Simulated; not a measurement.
A set of 12 reactions (group exchange), with CCSD(T)/CBS values in kJ/mol:

```csv
reaction,ΔE
`CC[NH][GeH3]` + `COBO` → `CCB(O)OC` + `[NH2][GeH3]`,-67.0
`CCO[SiH2]C` + `CCCC(C)C` → `CCC(C)C(C)C` + `CCO[SiH3]`,47.8
`[CH3][Zn][CH2][CH2][GeH3]` + `[Cl][AlH][Cl]` → `[Cl][Al]([Cl])[GeH3]` + `C[CH2][Zn][CH3]`,-46.0
`BC[SiH](O)F` + `CCCC(=O)OC` → `BC[SiH](C)F` + `COC(=O)CCO`,140.4
`C[N](C)[Al]([OH])[OH]` + `[SH][AlH][Br]` → `[CH3][Al]([SH])[Br]` + `C[NH][Al]([OH])[OH]`,-79.4
`[SeH][SiH]1CS1` + SiH₄ → `[SiH3][SiH]1CS1` + H₂Se,61.6
`C[C](=O)[GeH2][F]` + `CNC(C)C` → `C[NH][GeH2][F]` + `CC(=O)C(C)C`,-87.5
`CO[C](=N)[SnH3]` + `[SiH3]S` → `S[SiH2][SnH3]` + `COC=N`,-63.9
`C[S][Mg][O][SiH3]` + `[CH3][GeH2][SH]` → `[CH3][GeH]([SiH3])[SH]` + `C[S][Mg][OH]`,104.2
`CCCCF` + `CCC` → `CCCC(C)C` + `CF`,11.6
`[CH3][SnH2][CH2]Cl` + `[AlH3]` → `[CH3][SnH2][AlH2]` + `CCl`,-63.4
`[SiH3][SiH]1CSS1` + `NCCS` → `NCC([SiH3])S` + `C1[SiH2]SS1`,7.8
```

Calculated with an electronic-structure code (gas phase, PBE0-D4/def2-TZVP geometries, no zero-point term in ΔE). CCSD(T)/CBS adds triple-zeta CCSD(T) − MP2 to the extrapolated MP2 energy (def2 sets, frozen cores). This one scheme is used for every species. DFT in def2-TZVPP. B3LYP here is the variant with VWN-RPA as its local correlation; programs differ in this. def2 core potentials past Kr. For Br, Ge, Mg, Se, Sn outer-core shells are correlated without core-valence functions, which leaves a few kJ/mol of doubt a bond. Scalar relativity is left out up to krypton. Each species was taken in one conformer, which may not be the lowest. Close contacts that the SMILES don't draw, and that count in the energies: S···Si 2.66 Å in `[SiH3][SiH]1CSS1`; S···Si 2.66 Å in `C1[SiH2]SS1`.

Question: Give the mean, mean absolute and largest difference (level minus CCSD(T)/CBS, kJ/mol) for: r2SCAN-D4, PBE0-D4, ωB97X-V, ωB97M-V, B2PLYP, PBE, B3LYP, MP2/def2-TZVPP, CCSD/def2-TZVPP, CCSD(T)/def2-TZVPP, HF/def2-QZVPP, HF/CBS(def2), MP2/CBS(def2), CCSD/CBS(def2). (Best estimate.)

Answer: The calculation gave: 
| level | mean | mean absolute | largest |
| --- | --- | --- | --- |
| r2SCAN-D4 | -1.0 | 5.3 | 7.9 |
| PBE0-D4 | -3.1 | 7.9 | -16.0 |
| ωB97X-V | 0.2 | 2.7 | -7.6 |
| ωB97M-V | -0.1 | 2.4 | -5.7 |
| B2PLYP | 1.5 | 3.3 | 8.3 |
| PBE | -2.4 | 11.6 | -20.3 |
| B3LYP | 1.3 | 6.6 | 14.7 |
| MP2/def2-TZVPP | 1.0 | 3.9 | 7.3 |
| CCSD/def2-TZVPP | 0.7 | 1.6 | 4.1 |
| CCSD(T)/def2-TZVPP | 0.4 | 1.6 | 5.5 |
| HF/def2-QZVPP | 5.0 | 8.3 | 32.3 |
| HF/CBS(def2) | 5.0 | 8.4 | 32.7 |
| MP2/CBS(def2) | 0.6 | 3.9 | 9.8 |
| CCSD/CBS(def2) | 0.2 | 1.4 | 3.5 |

The largest T1 diagnostic in the set is 0.014, for `CO[C](=N)[SnH3]` (customary mark 0.02).

CCSD(T)/CBS is a level of theory with its own doubt, and the functionals carry their triple-zeta basis error, so these figures describe this set and don't rank the functionals.

Wall times of runs on species here (3 to 23 atoms): PBE0-D4/def2-TZVPP single point (47 runs), 0.35 to 12 s each on 2 to 4 threads, plus one NVIDIA H100 GPU for 8 of the runs; B97M-V/def2-TZVPP single point (34 runs), 1 to 24 s each on 2 to 4 threads, plus one NVIDIA H100 GPU for 2 of the runs; MP2/def2-QZVPP single point (38 runs), 5.5 to 56 s each on 2 to 4 threads, plus one NVIDIA H100 GPU for 9 of the runs; PBE0-D4/def2-TZVP vibrational analysis (33 runs), 4.5 s to 4.2 min each on 2 to 4 threads, plus one NVIDIA H100 GPU for 4 of the runs. They ran on various AMD EPYC, Arm Neoverse and Intel Xeon processors (where recorded). Some hosts and some GPUs were shared, and the program was a development build.
